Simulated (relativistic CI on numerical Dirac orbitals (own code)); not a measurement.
Bk⁶⁸⁺: computed level list

These numbers are calculated, not measured: Dirac-Coulomb-Breit CI, separate exchange-only KLI orbitals for each configuration, model QED (radiative potential, 1s self-energy scaled to tabulated hydrogen-like ionisation energies), unscaled Slater integrals (own radial code, finite nucleus).

Configurations in the expansion (outside the closed core [Ar]): 3d10.4s, 3d10.4p, 3d10.4d, 3d10.4f, 3d10.5s, 3d10.5p, 3d10.5d, 3d10.5f, 3d10.5g, 3d9.4s2, 3d10.6s, 3d10.6p, 3d10.6d, 3d9.4s.4p, 3d10.6f, 3d10.7s, 3d9.4s.4d, 3d10.8s, 3d9.4s.4f, 3d9.4s.5s, 3d9.4s.5p, 3d9.4s.5d, 3d9.4s.5f. Double excitations out of closed p, d and f shells are left out; levels of such configurations are missing from the list, as are those of other unlisted configurations, and high levels can miss mixing partners.

The lowest level is 3d10.4s 2S_1/2, with 100 % of that term; Hund's rules for 3d10.4s give 2S with J = 1/2, in agreement.

```
No.  Configuration  Term    J   E (Ry)    %  Landé g
  1        3d10.4s    2S  1/2    0.000  100    1.987
  2        3d10.4p   2P°  1/2   11.888  100    0.651
  3        3d10.4p   2P°  3/2   43.582  100    1.323
  4        3d10.4d    2D  3/2   60.494  100    0.789
  5        3d10.4d    2D  5/2   66.845  100    1.190
  6        3d10.4f   2F°  5/2   84.403  100    0.847
  7        3d10.4f   2F°  7/2   86.346  100    1.134
  8        3d10.5s    2S  1/2  156.603  100    1.993
  9        3d10.5p   2P°  1/2  162.444  100    0.657
 10        3d10.5p   2P°  3/2  177.560  100    1.327
 11        3d10.5d    2D  3/2  185.740  100    0.793
 12        3d10.5d    2D  5/2  188.867  100    1.194
 13        3d10.5f   2F°  5/2  196.749  100    0.851
 14        3d10.5f   2F°  7/2  197.830  100    1.138
 15        3d10.5g    2G  7/2  202.175  100    0.883
 16        3d10.5g    2G  9/2  202.661  100    1.106
 17        3d9.4s2    2D  5/2  220.631  100    1.180
 18      3d9.4s.4p   4D°  5/2  230.884   29    1.250
 19      3d9.4s.4p   2F°  7/2  231.787   41    1.224
 20      3d9.4s.4p   2F°  5/2  231.867   38    1.132
 21      3d9.4s.4p   2P°  3/2  231.953   38    1.125
 22        3d10.6s    2S  1/2  235.380  100    1.996
 23        3d9.4s2    2D  3/2  238.391  100    0.777
 24        3d10.6p   2P°  1/2  238.646  100    0.660
 25        3d10.6p   2P°  3/2  247.028  100    1.330
 26      3d9.4s.4p   4F°  3/2  248.674   63    0.621
 27      3d9.4s.4p   2F°  5/2  249.567   40    0.998
 28      3d9.4s.4p   2P°  3/2  249.792   29    1.083
 29      3d9.4s.4p   4D°  1/2  249.879   53    0.413
 30        3d10.6d    2D  3/2  251.594  100    0.795
```

Energies count from the lowest computed level; ° marks odd parity.

The mean weight of the leading LS term, summed over parents, in these 30 levels is 84 %, and that of the leading jj configuration (from the same eigenvectors) 100 %, so jj coupling describes them better and the LS labels are nominal.

At this charge energies of transitions that change n are usually good to better than 1 %, and those within a shell (Δn = 0) to a few per cent.

LS names give the leading component of a level, which can be under half, so a name can repeat, a term be missing and a line seem to break the LS rules.

The run behind this took 1.9 s of wall time on one thread of AMD EPYC 7R43 (Zen 3). The host was shared with other jobs.
